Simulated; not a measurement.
Species: Pt III. Configuration: [Xe] 4f14 5d8 (the NIST ground configuration). Method: Dirac Kohn-Sham, OLYP, spin-unpolarised, spherical densities, point nucleus; open shells fill j = l - 1/2 first; computed with a radial shooting solver on a logarithmic mesh with Libxc functionals.

Normalised radial functions P(r) = r R(r) (large component), r in bohr:

r,5s1/2,5d5/2,6s1/2
0.001194,0.0898,0.0000,0.0315
0.001619,0.1109,0.0000,0.0389
0.002194,0.1348,0.0000,0.0473
0.002973,0.1605,0.0001,0.0563
0.004062,0.1860,0.0003,0.0652
0.005505,0.2051,0.0006,0.0719
0.007461,0.2109,0.0014,0.0739
0.01019,0.1915,0.0032,0.0671
0.01381,0.1350,0.0072,0.0473
0.01872,0.0326,0.0156,0.0113
0.02537,-0.1100,0.0323,-0.0386
0.03466,-0.2591,0.0642,-0.0909
0.04698,-0.3276,0.1157,-0.1147
0.06367,-0.2252,0.1868,-0.0785
0.08698,0.0812,0.2586,0.0292
0.1179,0.4046,0.2741,0.1421
0.1598,0.4133,0.1661,0.1428
0.2165,-0.0603,-0.0819,-0.0262
0.2958,-0.6201,-0.3517,-0.2179
0.4009,-0.5064,-0.3938,-0.1584
0.5433,0.3335,-0.0953,0.1513
0.7422,1.1176,0.4095,0.3653
1.006,1.1461,0.7905,0.1714
1.363,0.6604,0.8689,-0.3009
1.848,0.2237,0.6829,-0.6691
2.524,0.0395,0.3929,-0.6924
3.421,0.0035,0.1704,-0.4636
4.636,0.0001,0.0499,-0.1950
6.334,0.0000,0.0074,-0.0407
8.584,0.0000,0.0005,-0.0039

5s1/2: eigenvalue -122.54 eV, 4 radial nodes at r = 0.0202, 0.0811, 0.210, 0.489 bohr, <r> = 0.952 bohr, 90 % of the charge inside 1.36 bohr. 5d5/2: eigenvalue -25.147 eV, 2 radial nodes at r = 0.198, 0.579 bohr, <r> = 1.57 bohr, 90 % of the charge inside 2.42 bohr. 6s1/2 (empty): eigenvalue -21.814 eV, 5 radial nodes at r = 0.0202, 0.0809, 0.209, 0.475, 1.13 bohr, <r> = 2.54 bohr, 90 % of the charge inside 3.71 bohr.

Timing: the calculation behind this took 0.18 s of wall time on one thread (processor not recorded).
